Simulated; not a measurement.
Species: Pd III. Configuration: [Kr] 4d8. Method: non-relativistic Kohn-Sham, OLYP, spin-polarised, spherical densities, point nucleus; open shells are filled with parallel spins first (spin-orbit coupling, left out, can overturn this in heavy ions); relativity is left out, which matters for an element this heavy; computed with a radial shooting solver on a logarithmic mesh with Libxc functionals.

Local quantities along the radius. ELF = 1/(1 + alpha^2) is the electron localisation function; alpha = (tau - tau_W)/tau_unif compares the Pauli kinetic energy density with that of the uniform gas (summed over spins).

r (bohr)    ELF    alpha
0.001249  1.000  0.01912
0.001627  1.000  0.02003
0.002119  1.000  0.02128
0.002759  0.999  0.02304
0.003621  0.999  0.02564
0.004715  0.999  0.02937
0.006139  0.999  0.03509
0.007994  0.998  0.04424
0.01049   0.996  0.06048
0.01366   0.992  0.08975
0.01779   0.978   0.1489
0.02317   0.928   0.2795
0.03017   0.750   0.5778
0.0396    0.430    1.151
0.05156   0.311    1.490
0.06714   0.467    1.068
0.08742   0.702   0.6510
0.1147    0.741   0.5914
0.1494    0.509   0.9825
0.1946    0.309    1.496
0.2533    0.535   0.9323
0.3325    0.763   0.5569
0.433     0.678   0.6887
0.5638    0.224    1.861
0.7342    0.347    1.372
0.9637    0.755   0.5704
1.255     0.718   0.6268
1.634     0.470    1.061
2.128     0.179    2.142
2.793     0.040    4.908
3.636     0.005    13.55
4.735     0.000    59.42

On this mesh the ELF has minima near r = 0.052, 0.19, 0.65 bohr, which separate the shells, and maxima near 0.10 (0.75), 0.38 (0.77), 1.1 (0.77).

The run behind this took 0.15 s on one thread of Arm Neoverse V2. The host was shared with other jobs, which can slow a run.
